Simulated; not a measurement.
Species: CH₃N₂Si, SMILES `N#C[N+][SiH3]` (charge 1, multiplicity 3).

Task: Give a relaxed geometry from B3LYP-D3(BJ)/def2-TZVP run with an electronic-structure code.

Result: One answer among several that fit: the end point of this relaxation (other conformers can exist; outside a Z-matrix the atoms follow the SMILES, hydrogens last).
Cartesian coordinates (Å) in one orientation:
```xyz
7

N      2.927    -0.813     0.965
C      1.742    -0.483     0.726
N      0.616    -0.171     0.499
Si    -1.122     0.312     0.150
H     -0.920     1.505    -0.684
H     -1.614    -0.891    -0.537
H     -1.628     0.541     1.511
```
